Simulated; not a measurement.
Consider the redistribution: `[Cu][Br]` + `N[Si]N([SiH3])[SiH3]` → `[SiH3][N]([SiH3])[Cu]` + `N[Si]Br`.

Computed with an electronic-structure code on PBE0-D4/def2-TZVP structures; ΔE is electronic, products minus reactants. CCSD(T)/CBS adds triple-zeta CCSD(T) − MP2 to the extrapolated MP2 energy (def2 sets, frozen cores). For Br outer-core shells are correlated without core-valence functions, which leaves a few kJ/mol of doubt a bond. Scalar relativity is left out up to krypton. One conformer a species, not always the lowest.

| species | CCSD(T)/CBS(def2) energy (Eh) |
| --- | --- |
| `[Cu][Br]` | -4212.85462 |
| `N[Si]N([SiH3])[SiH3]` | -981.52495 |
| `[SiH3][N]([SiH3])[Cu]` | -2275.98935 |
| `N[Si]Br` | -2918.35423 |

Work out ΔE.

ΔE = (-2275.98935) + (-2918.35423) − (-4212.85462) − (-981.52495) = 0.03599 Eh = +22.6 kcal/mol.

Largest T1 diagnostic among the species: 0.026, so the coupled-cluster value is less sure than usual.

From BLYP to BHLYP (50 % exact exchange), in def2-TZVPP and without D4, ΔE moves by +8.5 kcal/mol. In def2-TZVPP, CCSD(T) changes the Hartree–Fock value by −8.2 kcal/mol (the triples alone add −1.4 kcal/mol) and MP2 by −10.2 kcal/mol. At CCSD(T), def2-SVP lies −1.5 kcal/mol from the extrapolated value and def2-TZVPP −0.7 kcal/mol.

Wall times of runs on species here (2 to 13 atoms): PBE0-D4/def2-TZVPP single point (4 runs), 1.3 to 4.9 s each on 2 to 4 threads; CCSD(T)/def2-TZVPP single point (2 runs), 14 s to 4.9 min each on 4 threads. They ran on various AMD EPYC and Arm Neoverse processors. The hosts were shared, so the times are rough. The program was a development build.
